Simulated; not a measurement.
Results of a calculation; reference values are marked as such.
All-electron atom: Tb4+ in [Xe] 4f7.

Level of theory: Dirac Kohn-Sham, BLYP, spin-unpolarised, spherical densities, finite nucleus; open shells are shared between the two j in proportion to 2j + 1; Fermi nuclear charge, rms radius 5.06 fm (a radial shooting solver on a logarithmic mesh with Libxc functionals).

Energy parts (hartree):
total: -11715.5931
kinetic: 12812.1966
electron-nucleus: -28720.8655
Hartree: 4449.2784
exchange-correlation: -256.2026

Orbitals (lengths in bohr, moments of r in powers of bohr; r(max) is where P^2 peaks):
orbital  occ.  eigenvalue (hartree)      <r^2>   r(max)      <r^4>      <r>
1s1/2       2             -1905.604  0.0006317  0.01364  1.063e-06  0.02151
2s1/2       2             -317.3927   0.009830  0.07767  0.0001676  0.09096
2p1/2       2             -301.7498   0.007124  0.05858  0.0001034  0.07589
2p3/2       4             -274.3080   0.008355  0.06451  0.0001370  0.08284
3s1/2       2             -71.98234    0.06540   0.2200   0.006471   0.2390
3p1/2       2             -65.17394    0.06082   0.2073   0.005863   0.2286
3p3/2       4             -59.51119    0.06783   0.2198   0.007236   0.2418
3d3/2       4             -47.76584    0.05396   0.1744   0.005199   0.2141
3d5/2       6             -46.53075    0.05592   0.1779   0.005549   0.2182
4s1/2       2             -15.84023     0.3293   0.5045     0.1575   0.5400
4p1/2       2             -13.16822     0.3453   0.5081     0.1781   0.5507
4p3/2       4             -11.89467     0.3832   0.5345     0.2192   0.5804
4d3/2       4              -7.48614     0.4347   0.5402     0.3059   0.6123
4d5/2       6              -7.25406     0.4494   0.5487     0.3269   0.6226
4f5/2       3              -2.00617     0.7602   0.5405      1.357   0.7766
4f7/2       4              -1.97249     0.7779   0.5450      1.424   0.7853
5s1/2       2              -3.41138      1.806    1.155      4.736    1.270
5p1/2       2              -2.63776      2.195    1.246      7.177    1.396
5p3/2       4              -2.44215      2.450    1.316      8.928    1.475

The highest occupied level is 4f7/2 at -53.674 eV. Summed over all electrons, <r^2> = 31.66 bohr^2, which gives a Langevin (diamagnetic) susceptibility term of -25.1 x 10^-6 cm^3/mol.

Run on one thread of a shared host, so times are rough (Intel(R) Xeon(R) Platinum 8559C): 0.14 s of CPU time, 0.14 s wall, 15 iterations on 2189 mesh points.
